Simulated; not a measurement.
Se I, configuration [Ar] 3d10 4s2 4p3.5 4d0.5 (fractional occupations, a model configuration).

Method: scalar-relativistic Kohn-Sham, SCAN, spin-unpolarised, spherical densities, finite nucleus; meta-GGA in the generalised Kohn-Sham scheme; Fermi nuclear charge, rms radius 4.14 fm; computed with a radial shooting solver on a logarithmic mesh with Libxc functionals.

Energy parts (Ry):
total: -4860.82867
kinetic: 4960.25587
electron-nucleus: -11708.43403
Hartree: 2063.86119
exchange-correlation: -176.51170

Orbitals (lengths in bohr, moments of r in powers of bohr; <r^-3> diverges for s and p1/2; r(90%) holds 90 % of the orbital's charge):
| orbital | occ. | eigenvalue (Ry) | <r^2> | <r> | r(90%) | <r^-3> |
|---|---|---|---|---|---|---|
| 1s | 2 | -921.8770 | 0.002618 | 0.04409 | 0.0788 | - |
| 2s | 2 | -119.4760 | 0.04518 | 0.1957 | 0.303 | - |
| 2p | 6 | -104.9444 | 0.03586 | 0.1711 | 0.279 | 1227 |
| 3s | 2 | -16.43704 | 0.3775 | 0.5727 | 0.853 | - |
| 3p | 6 | -11.83271 | 0.4064 | 0.5887 | 0.900 | 174.1 |
| 3d | 10 | -4.28142 | 0.4963 | 0.6299 | 1.04 | 19.92 |
| 4s | 2 | -1.59061 | 3.636 | 1.781 | 2.66 | - |
| 4p | 3.5 | -0.73868 | 5.583 | 2.188 | 3.35 | 12.15 |
| 4d | 0.5 | -0.02866 | 298.2 | 16.27 | 23.8 | 0.004170 |

The highest occupied level is 4d at -0.390 eV. Summed over all electrons, <r^2> = 184.4 bohr^2, which gives a Langevin (diamagnetic) susceptibility term of -146 x 10^-6 cm^3/mol. The density falls to 0.001 e/bohr^3 at r = 4.07 bohr. The electron density at the nucleus is 4.025e+04 e/bohr^3 (large components only).

Empty levels of this run are not shown, since the potential may be unsettled where no density lies.

Cost: the run behind this took 0.2 s (wall time) on one thread (processor not recorded).
